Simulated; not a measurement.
An input meant for Cu(C2H4)(NH2) (C2H6CuN) (charge 0, singlet).

```yaml
crystal:
  periodic: [false, false, false]
  atoms:
    - {symbol: Cu, position_ang: [0.000262, 0.005146, -0.529914]}
    - {symbol: C, position_ang: [-0.050583, 0.685871, 1.358848]}
    - {symbol: C, position_ang: [0.048441, -0.693731, 1.351343]}
    - {symbol: H, position_ang: [0.834202, 1.317062, 1.494094]}
    - {symbol: D, position_ang: [-1.016744, 1.184035, 1.492501]}
    - {symbol: H, position_ang: [-0.836515, -1.326491, 1.477952]}
    - {symbol: H, position_ang: [1.014396, -1.193520, 1.480450]}
    - {symbol: N, position_ang: [0.001689, 0.009148, -2.312896]}
    - {symbol: H, position_ang: [-0.818721, -0.049784, -2.906925]}
    - {symbol: H, position_ang: [0.823562, 0.062254, -2.905442]}
basis:
  gaussian: {orbitals: STO-3G, nuclear_model: gaussian}
hamiltonian: {xc: {name: HF}}
scf: {omitted_lower_state_checks: [starts]}
output: {forces: true}
```

```sh
$ dft run in.yaml --threads 4 --pin off --events-out ev --progress --plain --max-ram 3916MiB
```

It prints (some lines left out):

```
Error: YAML parse error: error: line 8 column 16: `D` is not an element symbol (H … Og, case-exact)
 6 |     - {symbol: C, position_ang: [0.048441, -0.693731, 1.351343]}
 7 |     - {symbol: H, position_ang: [0.834202, 1.317062, 1.494094]}
 8 |     - {symbol: D, position_ang: [-1.016744, 1.184035, 1.492501]}
 9 |     - {symbol: H, position_ang: [-0.836515, -1.326491, 1.477952]}
10 |     - {symbol: H, position_ang: [1.014396, -1.193520, 1.480450]}
```

**Question.** What is wrong with this run?

**Answer.** An element symbol is wrong. The program refused the input.

Cost: the calculation behind this (10 atoms in its input) lasted 0.05 s of wall time on 4 threads of Arm Neoverse V2. The host was shared with other jobs. The program was a development build.
